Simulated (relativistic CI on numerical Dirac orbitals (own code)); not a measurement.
**Electric-dipole lines of Md²⁰⁺**

Calculated at this level of theory: Dirac-Coulomb-Breit CI, orbitals from a KLI potential per configuration, a model potential for QED, unscaled Slater integrals (own radial code, finite nucleus).

Configuration list (outside the closed core [Xe] 4f14): 5d10 5f 6s2, 5d10 5f2 6s, 5d10 5f 6s 6p, 5d10 6s2 6p, 5d10 6s 6p2, 5d10 5f 6s 6d, 5d10 6s2 5g, 5d9 5f2 6s2, 5d10 6s2 6d, 5d10 5f2 6d, 5d10 5f 6s 6f, 5d10 5f3, 5d9 5f4, 5d10 6s 6p 6d, 5d10 6p2 6d, 5d10 6p 6d2. Double excitations out of closed p, d and f shells are left out; levels of such configurations are missing from the list, as are those of other unlisted configurations, and high levels can miss mixing partners.

```
λ vac (Å)                       Lower                         Upper   A (s⁻¹)  E lower (eV)  E upper (eV)
   87.720     5d10 5f 6s2 2F°_5/2 [1]      5d10 6s2 5g 2G_7/2 [167]  1.11e+11         0.000       141.341
   89.404     5d10 5f 6s2 2F°_7/2 [2]      5d10 6s2 5g 2G_9/2 [173]  1.88e+11         3.485       142.164
   115.40     5d10 5f2 6s 2H_9/2 [11]   5d10 5f 6s 6d 2G°_7/2 [125]  1.10e+11        19.977       127.412
   115.49    5d10 5f2 6s 2I_11/2 [23]   5d10 5f 6s 6d 2G°_9/2 [138]  1.73e+11        24.589       131.942
   115.50     5d10 5f 6s2 2F°_7/2 [2]      5d10 6s2 6d 2D_5/2 [100]  1.12e+11         3.485       110.828
   116.05     5d10 5f2 6s 4H_11/2 [8]   5d10 5f 6s 6d 4G°_9/2 [115]  7.81e+10        18.355       125.190
   116.09    5d10 5f2 6s 2H_11/2 [18]   5d10 5f 6s 6d 2H°_9/2 [130]  1.30e+11        22.247       129.047
   116.29      5d10 5f2 6s 2G_9/2 [9]   5d10 5f 6s 6d 4G°_7/2 [117]  1.04e+11        18.889       125.510
   116.34    5d10 5f2 6s 4H_13/2 [14]  5d10 5f 6s 6d 4G°_11/2 [124]  1.45e+11        20.423       126.995
   116.72    5d10 5f2 6s 2I_13/2 [21]  5d10 5f 6s 6d 2H°_11/2 [133]  1.89e+11        24.030       130.251
   117.09     5d10 5f 6s2 2F°_5/2 [1]       5d10 6s2 6d 2D_3/2 [99]  1.29e+11         0.000       105.884
   118.29      5d10 5f2 6s 4H_9/2 [5]   5d10 5f 6s 6d 4G°_7/2 [106]  1.57e+11        15.794       120.606
   118.59      5d10 5f2 6s 4H_7/2 [4]   5d10 5f 6s 6d 4G°_5/2 [102]  1.49e+11        14.901       119.453
   135.65     5d10 6s2 6p 2P°_1/2 [3]       5d10 6s2 6d 2D_3/2 [99]  3.86e+11        14.482       105.884
   136.92   5d10 5f 6s 6p 4G_5/2 [27]   5d10 5f 6s 6d 4H°_7/2 [101]  2.34e+11        28.866       119.420
   137.88   5d10 5f 6s 6p 4D_7/2 [32]   5d10 5f 6s 6d 4F°_7/2 [111]  1.72e+11        33.013       122.937
   138.77   5d10 5f 6s 6p 4G_7/2 [29]   5d10 5f 6s 6d 4H°_9/2 [107]  2.40e+11        31.303       120.649
   139.42   5d10 5f 6s 6p 4G_9/2 [34]  5d10 5f 6s 6d 4H°_11/2 [114]  2.25e+11        35.439       124.368
   141.83   5d10 5f 6s 6p 4G_9/2 [34]   5d10 5f 6s 6d 4G°_9/2 [110]  1.46e+11        35.439       122.856
   166.89     5d10 6s2 6p 2P°_1/2 [3]       5d10 6s 6p2 2P_1/2 [98]  2.34e+11        14.482        88.774
   168.91     5d10 6s2 6p 2P°_1/2 [3]       5d10 6s 6p2 2D_3/2 [97]  1.11e+11        14.482        87.886
   169.83     5d10 5f 6s2 2F°_5/2 [1]     5d10 5f 6s 6p 2D_3/2 [91]  8.63e+10         0.000        73.005
   172.02     5d10 5f 6s2 2F°_7/2 [2]     5d10 5f 6s 6p 2D_5/2 [94]  1.38e+11         3.485        75.561
   173.53     5d10 5f 6s2 2F°_5/2 [1]     5d10 5f 6s 6p 2G_7/2 [90]  1.32e+11         0.000        71.448
   173.72     5d10 5f 6s2 2F°_7/2 [2]     5d10 5f 6s 6p 2G_9/2 [93]  1.36e+11         3.485        74.855
   173.95     5d10 5f 6s2 2F°_5/2 [1]     5d10 5f 6s 6p 2D_3/2 [89]  5.54e+10         0.000        71.278
   174.13     5d10 5f 6s2 2F°_5/2 [1]     5d10 5f 6s 6p 2F_5/2 [88]  6.41e+10         0.000        71.202
   175.96     5d10 5f 6s2 2F°_7/2 [2]     5d10 5f 6s 6p 2F_7/2 [92]  1.27e+11         3.485        73.945
   178.78     5d10 5f 6s2 2F°_5/2 [1]     5d10 5f 6s 6p 2F_5/2 [86]  6.45e+10         0.000        69.350
   206.26  5d10 5f 6s 6p 4G_11/2 [84]  5d10 5f 6s 6d 4H°_13/2 [131]  1.26e+11        69.018       129.128
```

Terms are leading LS components. Brackets give the number of a level in order of energy, since labels repeat. The list gives strong lines, with weight on those to low levels, without lines whose two gauges differ by over a factor of 2.5, among the lowest 200 of 1481 levels, so that lines to higher ones, which can be the strongest, are missing. Levels whose partners in the same complex of configurations lie outside the list can be far off, and so can their lines. Rates are taken at the computed energies, electric ones in the length gauge.

At this charge transitions that keep the count of f electrons are usually good to a few per cent. Terms inside the open d or f shell come out 10 to 20 % too wide with unscaled integrals. Levels that differ in their count of f electrons can be misplaced by several ten thousand cm⁻¹, since the correlation energy of f electrons is missing or only estimated; rates across such gaps can be off by orders of magnitude.

(1) From the table, what is the radiative lifetime of 5d10 6s2 6d 2D_3/2?

## Answers

(1) The listed rates from this level add up to about 5.16e+11 s⁻¹, 100 % of its decay; with all channels τ = 1.93e-12 s.

LS names give the leading component of a level, which can be under half, so a name can repeat, a term be missing and a line seem to break the LS rules.

Cost: the run behind this took 3.3 s of wall time on one thread of Arm Neoverse N1. The host was shared with other jobs, which can slow a run.
